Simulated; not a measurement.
Correlation energies from several functionals, in hartree. Species: Am [Rn] 5f7 7s2; Mc [Rn] 5f14 6d10 7s2 7p3; Xe [Xe]; Se5+ [Ar] 3d10 4s1. Method: non-relativistic Kohn-Sham, r2SCAN, spin-polarised, spherical densities, point nucleus; meta-GGA in the generalised Kohn-Sham scheme; computed with a radial shooting solver on a logarithmic mesh with Libxc functionals. Every spin shell is full or empty, so the densities are truly spherical. Functionals are evaluated on that one density, not self-consistently.

functional       Am       Mc       Xe     Se5+
PW92        -10.015  -12.517  -5.1786  -2.7994
PBE         -5.9737  -7.6202  -2.9187  -1.4646
PBEsol      -6.6659  -8.4614  -3.2967  -1.6740
LYP         -5.1551  -6.3898  -2.7451  -1.4648
P86         -6.7033  -8.5179  -3.3098  -1.6640
PW91        -6.3973  -8.1384  -3.1492  -1.5975
AM05        -9.4698  -11.885  -4.8293  -2.5881
OP (B88)    -5.0623  -6.3050  -2.6663  -1.4244
TPSS        -5.9714  -7.6123  -2.9207  -1.4661
SCAN        -6.0365  -7.6641  -2.9039  -1.4612
r2SCAN      -6.0478  -7.6660  -2.9218  -1.4711
B95         -7.4540  -9.5387  -3.5543  -1.7910

Cost: 4 timed runs behind this took 0.25 to 1.3 s of wall time each, on one thread (processor not recorded).
